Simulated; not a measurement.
Program: an electronic-structure code.

Input:

```yaml
crystal:
  periodic: [false, false, false]
  atoms:
    - { symbol: Ga, position_ang: [-0.086733, -0.169325, -0.454414] }
    - { symbol: S, position_ang: [1.865452, 0.697174, -1.160192] }
    - { symbol: O, position_ang: [-0.774638, -1.704473, -1.08375] }
    - { symbol: O, position_ang: [-1.299641, 0.986276, 0.268418] }
    - { symbol: H, position_ang: [1.236983, -0.054757, 1.77613] }
    - { symbol: O, position_ang: [0.398794, -0.514844, 1.605719] }
    - { symbol: H, position_ang: [1.388954, 1.96005, -1.0598] }
    - { symbol: H, position_ang: [-0.215492, -2.161014, -1.723757] }
    - { symbol: H, position_ang: [-2.203164, 0.857442, -0.04831] }
    - { symbol: H, position_ang: [-0.310514, 0.103575, 1.879956] }
basis:
  gaussian: { orbitals: def2-SVP }
hamiltonian:
  xc: b3lyp
neb:
  order_check: false
  images: 9
  f_tol: 0.05
  max_iterations: 8
  final_atoms:
    - { symbol: Ga, position_ang: [-0.48185181, -0.36773819, -0.03574873] }
    - { symbol: S, position_ang: [1.86064297, 0.83394934, -0.7073379] }
    - { symbol: O, position_ang: [-0.78674415, -1.58107391, -1.32399354] }
    - { symbol: O, position_ang: [-1.44858559, 1.15330398, -0.04785946] }
    - { symbol: H, position_ang: [2.11364998, 0.58657144, 0.60164193] }
    - { symbol: O, position_ang: [0.2571281, -0.85334835, 1.54503569] }
    - { symbol: H, position_ang: [1.22317116, 1.99934636, -0.44014783] }
    - { symbol: H, position_ang: [-0.4227602, -2.44893401, -1.10568728] }
    - { symbol: H, position_ang: [-2.07417394, 1.18474368, -0.78357838] }
    - { symbol: H, position_ang: [-0.24047552, -0.50671633, 2.29767548] }
  initial_path: idpp
  relax_end_points: true
```

Launched with:

```bash
$ dft run input.yaml --threads 2 --pin off --max-ram 3072MiB --backend cpu --events-out ev --progress --plain --runs-dir out
```

Problem. What happens when this is run?

Solution. The input was rejected before any iteration.

```
Error: invalid value for `basis.gaussian`: such a run doesn't read neb.relax_end_points; remove what it names
```

Cost: the B3LYP/def2-SVP path search behind this (10 atoms in its input) lasted 0.04 s of wall time on 2 threads of Intel Xeon Platinum 8259CL (Skylake/Cascade Lake). The host was shared with other jobs. The program was a development build.
